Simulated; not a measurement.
A set of 12 reactions (group exchange), with CCSD(T)/CBS values in kJ/mol:

```json
{"reaction": "`C[S][AlH2]` + `CN[SiH2]CN` → `CN[SiH2][AlH2]` + `CSCN`", "ΔE": "146.6"}
{"reaction": "`C[S][AlH2]` + `C=N[CH](F)[GeH3]` → `C[S][AlH][GeH3]` + `C=NCF`", "ΔE": "-76.1"}
{"reaction": "`S[S][GeH3]` + `CC(F)Cl` → `C[C](F)(Cl)[GeH3]` + `SS`", "ΔE": "75.1"}
{"reaction": "`CNC=[Se]` + `C[O][GaH2]` → `C[O][GaH][CH3]` + `NC=[Se]`", "ΔE": "-52.7"}
{"reaction": "`[AlH2][O]C=S` + `O[SiH](F)CCl` → `O[Si](F)([AlH2])CCl` + `OC=S`", "ΔE": "135.1"}
{"reaction": "`BSC` + `F[SiH](Cl)O[SiH3]` → `B[Si](F)(Cl)O[SiH3]` + CH₃SH", "ΔE": "132.7"}
{"reaction": "`[F][GeH]([AlH2])[SiH3]` + `C=C[SiH2]S` → `C=[C]([AlH2])[SiH2]S` + `[F][GeH2][SiH3]`", "ΔE": "-4.1"}
{"reaction": "`C=[CH][GeH3]` + `CO[SiH](O)Cl` → `C=C[Si](O)(Cl)OC` + GeH₄", "ΔE": "-24.8"}
{"reaction": "`C[Se][AlH][BH]S` + `C[O][AlH2]` → `C[O][AlH][BH]S` + `C[Se][AlH2]`", "ΔE": "5.1"}
{"reaction": "`CCCCCCCCCl` + `CCCCCS` → `CCCCCCCCCCS` + `CCCCl`", "ΔE": "3.6"}
{"reaction": "`CO[SiH](F)[Se]C` + `COC` → `CO[SiH](F)OC` + `C[Se]C`", "ΔE": "-98.2"}
{"reaction": "`N[Si]1(F)CO1` + `COCI` → `N[Si]1(I)CO1` + `COCF`", "ΔE": "76.6"}
```

Calculated with an electronic-structure code (gas phase, PBE0-D4/def2-TZVP geometries, no zero-point term in ΔE). CBS: MP2 limit from def2 TZ/QZ plus the TZ coupled-cluster correction, frozen cores. This one scheme is used for every species. Functionals use def2-TZVPP. B3LYP here is the variant with VWN-RPA as its local correlation; programs differ in this. Elements past krypton have def2 core potentials. For Ga, Ge, I, Se outer-core shells are correlated without core-valence functions, which leaves a few kJ/mol of doubt a bond. Scalar relativity is left out up to krypton. Each species was taken in one conformer, which may not be the lowest. Close contacts that the SMILES don't draw, and that count in the energies: Cl···Al 2.57 Å in `O[Si](F)([AlH2])CCl`; S···Al 2.57 Å in `C=[C]([AlH2])[SiH2]S`.

Question: Give the mean, mean absolute and largest difference (level minus CCSD(T)/CBS, kJ/mol) for: PBE-D4, r2SCAN-D4, B3LYP-D4, ωB97M-V, PBE, r2SCAN, HF/def2-TZVPP, CCSD/def2-TZVPP, CCSD(T)/def2-TZVPP, HF/def2-QZVPP, MP2/def2-QZVPP, SCS-MP2/def2-QZVPP, HF/CBS(def2), CCSD/CBS(def2). (An estimate is asked.)

Answer: The calculation gave: 
| level | mean | mean absolute | largest |
| --- | --- | --- | --- |
| PBE-D4 | -3.8 | 8.3 | -30.3 |
| r2SCAN-D4 | -1.0 | 3.9 | -7.0 |
| B3LYP-D4 | 0.3 | 2.6 | -5.7 |
| ωB97M-V | -0.5 | 3.1 | -8.0 |
| PBE | -2.8 | 7.9 | -27.5 |
| r2SCAN | -0.7 | 3.7 | -6.3 |
| HF/def2-TZVPP | 4.3 | 10.3 | 33.9 |
| CCSD/def2-TZVPP | 0.3 | 2.4 | 7.3 |
| CCSD(T)/def2-TZVPP | -0.1 | 1.2 | -2.8 |
| HF/def2-QZVPP | 4.5 | 10.4 | 35.8 |
| MP2/def2-QZVPP | 2.2 | 4.3 | 10.0 |
| SCS-MP2/def2-QZVPP | 2.6 | 4.2 | 13.9 |
| HF/CBS(def2) | 4.6 | 10.4 | 36.0 |
| CCSD/CBS(def2) | 0.4 | 2.0 | 5.4 |

The largest T1 diagnostic in the set is 0.018, for `[AlH2][O]C=S` (customary mark 0.02).

CCSD(T)/CBS is a level of theory with its own doubt, and the functionals carry their triple-zeta basis error, so these figures describe this set and don't rank the functionals.

Wall-clock times of runs on species here (4 to 33 atoms): PBE-D4/def2-TZVPP single point (47 runs), 0.4 to 10 s each on 2 to 11 threads, plus one NVIDIA H100 GPU for 6 of the runs; r2SCAN-D4/def2-TZVPP single point (47 runs), 0.65 to 14 s each on 2 to 11 threads, plus one NVIDIA H100 GPU for 6 of the runs; B97M-V/def2-TZVPP single point (34 runs), 0.9 to 19 s each on 2 to 11 threads, plus one NVIDIA H100 GPU for 4 of the runs; MP2/def2-QZVPP single point (42 runs), 3.5 to 55 s each on 2 to 11 threads, plus one NVIDIA H100 GPU for 8 of the runs; PBE0-D4/def2-TZVP relaxation (47 runs), 2.5 s to 2.4 min each on 2 to 11 threads, plus one NVIDIA H100 GPU for 8 of the runs; PBE0-D4/def2-TZVP vibrational analysis (30 runs), 7.5 s to 4.8 min each on 2 to 4 threads. They ran on various AMD EPYC, Arm Neoverse and Intel Xeon processors (where recorded). Some hosts and some GPUs were shared, and the program was a development build.
